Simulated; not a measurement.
All-electron atom: Rf II in [Rn] 5f13.5 6d2 7s1.5 (fractional occupations, a model configuration). All-electron calculation, Dirac Kohn-Sham, PBE, spin-unpolarised, spherical densities, point nucleus; open shells fill j = l - 1/2 first. Program: a radial shooting solver on a logarithmic mesh with Libxc functionals.

X-ray form factor f0, the Fourier transform of the density (f0(0) = 103):

| sin(theta)/lambda (1/angstrom) | f0 (electrons) |
|---|---|
| 0.05 | 101.739 |
| 0.1 | 98.426 |
| 0.15 | 93.997 |
| 0.2 | 89.172 |
| 0.25 | 84.307 |
| 0.3 | 79.567 |
| 0.4 | 70.822 |
| 0.5 | 63.356 |
| 0.6 | 57.171 |
| 0.8 | 47.778 |
| 1 | 41.021 |
| 1.25 | 34.717 |
| 1.5 | 29.712 |
| 2 | 21.921 |

Run time: the run behind this needed 0.26 s (wall time) on one thread (processor not recorded).
